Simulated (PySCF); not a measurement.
Several structures and their simulated spectra, in scrambled order.

A. `COC(=O)c1coc(C(=O)Cl)c1`
B. SMILES C1[C@@H]([SiH2]C)[C@@H]([SiH3])C1=O
C. `C(OC)(=O)c1ccnnn1`
D. `CC#C[Si@H](C)O[SiH2]C`

Spectrum 1. ¹³C{¹H} NMR (computed): δ 173.1 (C), 155.2 (CH), 151.8 (C), 123.4 (CH), 55.2 (CH3).

Spectrum 2. ¹³C{¹H} NMR (computed): δ 111.0 (C), 88.7 (C), 5.9 (CH3), 3.0 (CH3), 0.3 (CH3).

Spectrum 3. ¹³C{¹H} NMR (computed): δ 213.1 (C), 49.7 (CH2), 48.6 (CH), 11.1 (CH), -7.7 (CH3).

Spectrum 4. ¹³C{¹H} NMR (computed): δ 168.3 (C), 164.4 (C), 159.7 (CH), 151.4 (C), 130.3 (C), 130.2 (CH), 54.2 (CH3).

[PySCF 2.14.0 with density-fitted response routines: structure optimised with GFN2-xTB; shieldings: GIAO PBE0/pcSseg-1; non-relativistic Hamiltonian; a single conformation; averaged over atoms made equivalent by symmetry, fast rotation or ring inversion; isolated molecule]

Shifts are taken against calculated references (same method and geometry level): ¹³C against TMS. Shifts are as computed. Against solution values, carbons near 30 ppm lie about +3 ppm off and those near 130 ppm about +5 ppm; carbons on Cl a further +6 ppm. Of 1211 compounds with measured shifts, 218 miss one by over three times the rms of a fit or turn the order of signals round; such compounds aren't used in these exercises. Carbons bonded to Cl come out too deshielded.

Q: Which spectrum belongs to which compound?

A: 1–C, 2–D, 3–B, 4–A.

- Spectrum 1 (C): 5 ¹³C signals; δC 173.1 is an ester carbonyl carbon; δC 155.2 is an aromatic CH next to a ring nitrogen.
- Spectrum 2 (D): 5 ¹³C signals; δC 88.7 is an alkyne carbon; δC 5.9 is a propargylic methyl carbon.
- Spectrum 3 (B): 5 ¹³C signals; δC 213.1 is a ketone carbonyl carbon; δC 49.7 is an sp3 CH2 α to a carbonyl.
- Spectrum 4 (A): 7 ¹³C signals; δC 168.3 is an ester carbonyl carbon; δC 130.2 is an aromatic CH.

Timing: 4 timed runs behind this (PBE0/pcSseg-1 NMR shielding; inputs of 15 to 20 atoms) took 30 to 66 s of wall time each, on one thread of various Arm Neoverse and Intel Xeon processors. The hosts were shared with other jobs, which can slow a run.
